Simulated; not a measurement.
Reactions of CH$_{7}$NSiTe (`N[SiH2]C[TeH]`).

Computed with an electronic-structure code on PBE0-D4/def2-TZVP structures; ΔE is electronic, products minus reactants. CCSD(T)/CBS adds triple-zeta CCSD(T) − MP2 to the extrapolated MP2 energy (def2 sets, frozen cores). This one scheme is used for every species, atoms too. For atomizations the MP2-based limit and the directly extrapolated one differ by several kJ/mol either way, and by 10 to 25 for some Ge, Se and Sn compounds, so smaller differences from it don't rank the levels. Functionals use def2-TZVPP. B3LYP here is the variant with VWN-RPA as its local correlation; programs differ in this. Open shells (•) are unrestricted, without spin–orbit coupling. Spin–orbit coupling would lower the free atoms: a little for C, Si; strongly for Te. def2 core potentials past Kr. For Ge, Te outer-core shells are correlated without core-valence functions, so the limit isn't a true one: a few kJ/mol of doubt a bond, and 10 to 20 or more in all where bonds break to atoms. Scalar relativity is left out up to krypton. One conformer a species, not always the lowest.

| reaction | B3LYP-D4 (kcal/mol) | ωB97M-V (kcal/mol) | PBE0-D4 (kcal/mol) | PBE-D4 (kcal/mol) | CCSD(T)/CBS(def2) (kcal/mol) |
| --- | --- | --- | --- | --- | --- |
| `N[SiH2]C[TeH]` + `C=C` → `C=CC[TeH]` + `N[SiH3]` | 8.3 | 9.8 | 8.7 | 8.3 | 9.9 |
| `N[SiH2]C[TeH]` + SiH₄ → `[SiH3][SiH2]C[TeH]` + NH₃ | 11.6 | 12.9 | 8.6 | 7.4 | 11.4 |
| `N[SiH2]C[TeH]` + `FC[O][GeH3]` → `[GeH3][O]C[TeH]` + `N[SiH2]CF` | 17.7 | 19.5 | 19.2 | 17.9 | 19.7 |
| `N[SiH2]C[TeH]` + `C#CC` → `C#CC[TeH]` + `C[SiH2]N` | 2.1 | 3.0 | 2.8 | 2.5 | 3.4 |
| `N[SiH2]C[TeH]` + CH₃NH₂ → `NCC[SiH2]N` + H₂Te | 3.2 | 2.2 | 2.7 | 3.3 | 4.4 |
| `N[SiH2]C[TeH]` + `O[SiH]1[SiH2]S1` → `O[SiH2]C[TeH]` + `N[SiH]1[SiH2]S1` | -1.9 | -1.7 | -1.8 | -1.7 | -1.7 |
| `N[SiH2]C[TeH]` + H₂O → `N[SiH2]CO` + H₂Te | 17.1 | 17.3 | 17.8 | 17.1 | 21.7 |
| `N[SiH2]C[TeH]` → `[SiH2]` + `NC[TeH]` | 86.5 | 88.0 | 90.2 | 87.1 | 89.8 |
| `N[SiH2]C[TeH]` → C• + 7 H• + N• + Si• + Te• | 847.2 | 846.2 | 841.6 | 853.5 | 850.7 |
| `N[SiH2]C[TeH]` + CH₃OH → `OC[TeH]` + `C[SiH2]N` | -0.4 | 0.2 | -0.2 | -1.3 | 1.3 |

Largest T1 diagnostic: 0.014, for `[SiH2]`.

Wall-clock times of runs on species here (3 to 15 atoms): PBE-D4/def2-TZVPP single point (25 runs), 0.25 to 3.6 s each; PBE0-D4/def2-TZVPP single point (25 runs), 0.2 to 4.3 s each; B97M-V/def2-TZVPP single point (21 runs), 0.55 to 14 s each; wB97M-V/def2-TZVPP single point (25 runs), 0.55 to 17 s each; CCSD(T)/def2-TZVPP single point (25 runs), 0.3 s to 18 min each; PBE0-D4/def2-TZVP vibrational analysis (21 runs), 0.8 s to 3.1 min each. They ran on 2 to 4 threads of various AMD EPYC, Arm Neoverse and Intel Xeon processors (where recorded). Some hosts were shared, and the program was a development build.
